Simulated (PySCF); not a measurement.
**`C1(=CBr)C=CC=C1`, C$_{6}$H$_{5}$Br**

Cartesian coordinates in Å; atom numbers follow the order of the lines, from 1:
```xyz
12

Br    2.9301    1.0135   -0.3156
C     1.6790   -0.3654   -0.4047
C     0.3632   -0.2174   -0.1583
C    -0.6117   -1.3157   -0.2342
C    -1.8279   -0.8026    0.0723
C    -1.6829    0.6306    0.3546
C    -0.3807    0.9850    0.2190
H     2.1133   -1.3287   -0.6805
H    -0.3680   -2.3452   -0.4934
H    -2.7692   -1.3520    0.1075
H    -2.5031    1.2950    0.6294
H     0.0626    1.9695    0.3574
```

Method: PySCF, quadratic response CAM-B3LYP/def2-TZVPD first hyperpolarisability, Taylor convention, gas phase. Geometry: PBE0-D3(BJ)/def2-SVP.

The calculation is non-relativistic, which matters for the atoms heavier than Zn.

**Question.** Give the tensor of the static β(0;0,0) in the axes of these coordinates.

**Answer.** In au, Taylor convention; rows are the first index (the induced dipole):
|  | xx | yy | zz | xy | xz | yz |
| --- | --- | --- | --- | --- | --- | --- |
| x | +247.4 | +66.4 | -7.4 | +105.0 | -21.3 | -2.9 |
| y | +105.0 | +23.8 | -12.2 | +66.4 | -2.9 | -0.4 |
| z | -21.3 | -0.4 | -3.6 | -2.9 | -7.4 | -12.2 |

Norm of βᵢ = ⅓ Σⱼ (βᵢⱼⱼ + βⱼᵢⱼ + βⱼⱼᵢ): 328.8 au, hyper-Rayleigh value 136.8 au.

Time and hardware: the PySCF run behind this (12 atoms in its input) took 74 s on one thread of Arm Neoverse V2, with a peak memory of 1.3 GiB. The host was shared with other jobs.
